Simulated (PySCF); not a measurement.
GeH₈SSi₂.
Cartesian coordinates in Å at the PBE0-D3(BJ)/def2-SVP level; atoms count from 1:
```
atom  x, y, z in Å
S1     2.5836   -0.9692    0.3468
Si2    1.4964    0.8476    0.7550
Si3   -0.3485    0.9714   -0.6834
Ge4   -1.7045   -0.9579   -0.3304
H5     1.5098   -1.7830    0.4544
H6     2.4881    1.9360    0.5101
H7     1.0445    0.9215    2.1798
H8    -1.1630    2.1996   -0.4162
H9     0.1286    0.9997   -2.1004
H10   -0.8947   -2.2309   -0.6451
H11   -2.1429   -1.0214    1.1450
H12   -2.9568   -0.9418   -1.2240
```

Level: PBE0/pcSseg-1 in PySCF, non-relativistic, on one gas-phase PBE0-D3(BJ)/def2-SVP geometry that isn't relaxed in the solvent. The solvent is an IEF-PCM continuum (Bondi radii, 1.10 Å for H, scaled by 1.2). Only the electrostatic response of the medium enters. Spin–orbit coupling is left out although an atom past zinc is present.

| run | E − E(gas) (kcal/mol) | HOMO (eV) | HOMO–LUMO gap (eV) | dipole (D) |
| --- | --- | --- | --- | --- |
| gas | 0.00 | -7.36 | 6.72 | 1.47 |
| P | -1.80 | -7.30 | 6.86 | 1.81 |
| Q | -2.63 | -7.31 | 6.92 | 1.96 |

Question: The runs were made in chloroform and water. Which run belongs to which solvent?

Answer: P = chloroform, Q = water. The dielectric constants are 4.711 (chloroform), 78.36 (water), and the energy falls further as ε rises. In this model the ground state sees the solvent through ε alone.

Question: How constant is the ratio of the lowering to (ε − 1)/(2ε + 1)?

Answer: 
| solvent | (ε − 1)/(2ε + 1) | E − E(gas) (kcal/mol) | ratio (kcal/mol) | polarisation term (kcal/mol) |
| --- | --- | --- | --- | --- |
| chloroform | 0.356 | -1.80 | -5.1 | -2.02 |
| water | 0.490 | -2.63 | -5.4 | -3.09 |

The ratio changes by +5.7 % in size from chloroform to water. The polarisation term is half the interaction of the solute with the induced surface charges.

Run times: 3 timed runs behind this (PBE0/pcSseg-1 NMR shielding; inputs of 12 atoms) took 28 to 31 s of wall time each, on one thread of Arm Neoverse N1. The hosts were shared, so the times are rough.
